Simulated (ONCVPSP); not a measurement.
**Building the ONCV potential for neptunium (Np) (PBEsol, scalar-relativistic).**

* Element: Np
* Generator: ONCVPSP 4.0.1
* Type: optimised norm-conserving Vanderbilt (ONCV)
* Functional: PBEsol
* Relativity: scalar-relativistic
* Frozen core: [Xe] 4f14
* Valence charge: 25
* Reference configuration: 5d10 5f4 6s2 6p6 6d1 7s1 (charge +1)
* Partial waves: 6s+7s: rc 2.30 bohr, ncon 3, nbas 8, qcut 5.4 1/bohr, 2 projectors; 6p: rc 1.80 bohr, ncon 4, nbas 7, qcut 4.4 1/bohr, 2 projectors, debl 2.3 Ha; 5d+6d: rc 1.50 bohr, ncon 4, nbas 8, qcut 11.2 1/bohr, 2 projectors; 5f: rc 1.85 bohr, ncon 4, nbas 7, qcut 10.2 1/bohr, 2 projectors, debl 2.5 Ha
* Local potential: polynomial inside 1.35 bohr (lpopt 2, dvloc0 3 Ha)
* Core correction: Teter function, fcfact 3.5, rcfact 1.1

* Cutoffs needed: 44 Ha and 50 Ha (the cutoffs (Ha) at which the residual kinetic energy of the hardest occupied pseudo-wave falls to 1 and 0.1 mHa per electron)
* Ghost test: no bound ghost flagged; GHOST(+) flagged for s at 109.9 eV
* Largest excitation error: +59 meV (all-electron minus pseudo) for 5d10 5f3 6s2 6p6 6d0 7s0, out of 4 test configurations
* rms error of d²Exc/dni dnj: 3.19 mHa without and 2.29 mHa with the model core

Timing: the ONCVPSP run behind this took 6 s of wall time on one thread (processor not recorded).
